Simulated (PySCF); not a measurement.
Work out the structure from these simulated measurements.

Formula: C6H10NP.

| Quantity | Value |
| --- | --- |
| Dipole | 3.80 D [wB97X-D/def2-SVPD] |
| Polarisability | 101.8 au [wB97X-D/def2-SVPD] |
| 1H NMR | chemical shifts (computed TMS as zero) by class: 7.88 (1 H), 7.11 (1 H), 4.00 (2 H), 2.61 (3 H), 1.39 (3 H) ppm [GIAO PBE0/pcSseg-1] |
| UV, first state | lowest singlet excitation: 5.48 eV (226 nm, f = 0.128) [TDDFT wB97X-D/def2-SVPD] |
| Triplet | lowest triplet excitation (Tamm–Dancoff): 3.65 eV [TDA wB97X-D/def2-SVPD] |
| Rotational structure | rotational constants A, B, C: 3.331, 1.177, 0.946 GHz [GFN2-xTB] |
| UV, strongest line | among the 8 lowest singlet transitions: S5 at 6.40 eV (194 nm, f = 0.146) [TDDFT wB97X-D/def2-SVPD] |
| NMR, other nuclei | isotropic shieldings of nuclei other than C and H, by class: 59 (1 N), 190 (1 P) ppm [GIAO PBE0/pcSseg-1] |
| 13C NMR | chemical shifts (computed TMS as zero) by class: 159.1 (1 C), 152.9 (1 C), 131.1 (1 C), 50.3 (1 C), 21.5 (1 C), 18.1 (1 C) ppm [GIAO PBE0/pcSseg-1] |

Electronic properties: PySCF, gas phase, density fitting. Levels stand in brackets. Isolated species at its GFN2-xTB geometry (one conformer only). NMR classes are plain means over equivalent atoms (diastereotopic ones count apart unless rotation or inversion swaps them), as if these changed places fast.

Q: Give a SMILES that accounts for the data.

A: Numbering: `[CH3:1][CH2:2][n:3]1[cH:4][p:5][c:6]([CH3:7])[cH:8]1`. 6 carbons fall into 6 classes; from least to most shielded: aromatic CH next to a ring nitrogen [C4] (159.1 ppm), substituted aromatic carbon [C6] (152.9 ppm), aromatic CH next to a ring nitrogen [C8] (131.1 ppm), chain sp3 carbon bound to nitrogen [C2] (50.3 ppm), methyl carbon [C1] (21.5 ppm), benzylic-type carbon [C7] (18.1 ppm). Hydrogen classes from least to most shielded: 1 H on an aromatic CH next to a ring nitrogen, C4 (7.88 ppm), 1 H on an aromatic CH next to a ring nitrogen, C8 (7.11 ppm), 2 H on an sp3 carbon bound to nitrogen, C2 (4.00 ppm), 3 H on a benzylic-type carbon, C7 (2.61 ppm, a mean of values up to 0.5 ppm apart in this geometry), 3 H on a methyl carbon, C1 (1.39 ppm). The other shieldings belong to: 59 ppm, pyrrole-type nitrogen [N3]; 190 ppm, phosphorus bonded to 2 C [P5]. The optimised geometry has point group C1 and is an asymmetric top. Structure: `CCn1cpc(C)c1`. Computed isomers that give other values at the same levels: `CCc1pccn1C` (13C chemical shifts (computed TMS as zero) by class: 179.6 (1 C), 134.7 (1 C), 134.0 (1 C), 36.4 (1 C), 27.7 (1 C), 22.3 (1 C) ppm); `CP(C)n1cccc1` (13C chemical shifts (computed TMS as zero) by class: 126.0 (2 C), 116.8 (2 C), 22.3 (2 C) ppm); `C=CC1=C(C)P1NC` (13C chemical shifts (computed TMS as zero) by class: 158.5 (1 C), 130.9 (1 C), 130.3 (1 C), 130.1 (1 C), 33.8 (1 C), 15.0 (1 C) ppm). The assignments are read from this structure; whether some other isomer fits the data as well wasn't checked.

Shape of the structure used: `[CH3:1][CH2:2][n:3]1[cH:4][p:5][c:6]([CH3:7])[cH:8]1`: C1–C2–N3–C4 -87°.

Wall-clock times with 18 atoms in the input: TDDFT wB97X-D/def2-SVPD, 49 s; PBE0/pcSseg-1 NMR shielding (4 runs), 32 to 99 s each. They ran on one thread of Arm Neoverse V1 or Intel Xeon Platinum 8559C (where recorded). This isn't a like-for-like benchmark. Some hosts were shared with other jobs.
